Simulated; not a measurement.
Values are calculated unless marked as measured or tabulated.
Cu V, configuration [Ne] 3s1.75 3p6 3d7 4p0.25 (fractional occupations, a model configuration). Code: a radial shooting solver on a logarithmic mesh with Libxc functionals. Model: scalar-relativistic Kohn-Sham, PBEsol, spin-polarised, spherical densities, finite nucleus; open shells are filled with parallel spins first; Fermi nuclear charge, rms radius 3.8823 fm.

Normalised radial functions P(r) = r R(r), r in bohr:

```
   r/bohr * 3s down, o 4s up (the largest magnitude, 1.24, reaches the edge; | marks zero, & curves that meet)
 0.001967                             |o*
 0.002935                             |o*
 0.004343                             |o *
 0.006428                             | o *
 0.009589                             | o   *
  0.01419                             |  o    *
    0.021                             |  o     *
  0.03108                             |  o     *
  0.04637                             | o   *
  0.06862                             &
   0.1016                    *    o   |
   0.1515              *        o     |
   0.2242                  *      o   |
   0.3318                             |   o   *
   0.4911                             |        o                *
   0.7326                             |    o                     *
    1.084                    o        |             *
    1.605           o                 |   *
    2.394                o            *
    3.543                         o   *
    5.243                             &
```

3s down: eigenvalue -183.91 eV, 2 radial nodes at r = 0.0677, 0.288 bohr, <r> = 0.699 bohr, 90 % of the charge inside 1.04 bohr. 4s up (empty): eigenvalue -49.648 eV, 3 radial nodes at r = 0.0674, 0.279, 0.843 bohr, <r> = 1.88 bohr, 90 % of the charge inside 2.72 bohr.

Timing: the run behind this took 0.1 s on one thread (processor not recorded).
